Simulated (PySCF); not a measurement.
cyclohexanone (C6H10O), singlet, at a GFN2-xTB geometry.

The PySCF input:
```python
from pyscf import gto, scf, dft

mol = gto.Mole()
mol.atom = '''
    O     2.25319886    0.38747361   -0.15059007
    C     1.11141593    0.21481818    0.19248471
    C     0.10583456    1.33600325    0.31546258
    C    -1.14762441    1.02516163   -0.50667753
    C    -1.74025140   -0.31820921   -0.09700492
    C    -0.71145930   -1.42655699   -0.28893100
    C     0.54707611   -1.14425040    0.53574342
    H    -0.16716421    1.43383899    1.36918106
    H     0.56339300    2.27052471   -0.01264100
    H    -1.88087258    1.82167185   -0.36534325
    H    -0.88337911    0.99815491   -1.56614608
    H    -2.62673309   -0.52931101   -0.69820774
    H    -2.04747157   -0.27979996    0.95085283
    H    -1.13173332   -2.38929918    0.00864923
    H    -0.44034152   -1.49219443   -1.34496861
    H     1.30660714   -1.90714075    0.35839349
    H     0.29215540   -1.14803285    1.59848700
'''
mol.basis = '6-31g'
mol.verbose = 4
mol.build()

mf = dft.RKS(mol)
mf.xc = 'camb3lyp'
mf = mf.density_fit(auxbasis='def2-universal-jkfit')
mf.kernel()
mf.analyze()
```

Problem. What is the computed HOMO energy (DF-CAMB3LYP/6-31G run with PySCF)?

Solution. -8.10 eV

Problem. What total energy does DF-CAMB3LYP/6-31G give?

Solution. -309.6304 Eh

Problem. What is the computed HOMO-LUMO gap (DF-CAMB3LYP/6-31G)?

Solution. 9.23 eV

Problem. What is the computed dipole moment (DF-CAMB3LYP/6-31G)?

Solution. 3.31 D

Problem. Estimate the nuclear repulsion energy that DF-CAMB3LYP/6-31G returns for this input.

Solution. 311.7980 Eh
